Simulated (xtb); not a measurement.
C$_{4}$NiO$_{4}$ (SMILES [O+]#[C-]->[Ni](<-[C-]#[O+])(<-[C-]#[O+])<-[C-]#[O+]), singlet, at a GFN2-xTB geometry (such geometries of metal compounds can be far from the true shape).

Here is a job for xtb.
```
$ xtb mol.xyz --gfn 2 --etemp 1000 --json

# file mol.xyz
9

Ni    -0.00003582    -0.00773716     0.01960940
O      1.93923716     1.49032821    -1.61885180
C      1.19284818     0.91499975    -0.99111156
O      1.44317332    -1.42618256     2.16326098
C      0.88547197    -0.88079153     1.34248493
O     -1.42199832    -1.96263108    -1.66803699
C     -0.87547925    -1.21207300    -1.01987292
O     -1.94751852     1.86910439     1.19287458
C     -1.19927282     1.14744715     0.74402434
```

### Question
What does this run give for the dipole moment, total energy (a free energy at this electronic temperature), partial charges in atom order, HOMO-LUMO gap?

### Answer

```yaml
dipole_moment: 0.00 D
total energy (a free energy at this electronic temperature): -29.551832 Ha
partial_charges_in_atom_order: Ni1 -1.04, O2 -0.08, C3 0.34, O4 -0.08, C5 0.34, O6 -0.08, C7 0.34, O8 -0.08, C9 0.34
HOMO-LUMO gap: 3.58 eV
```
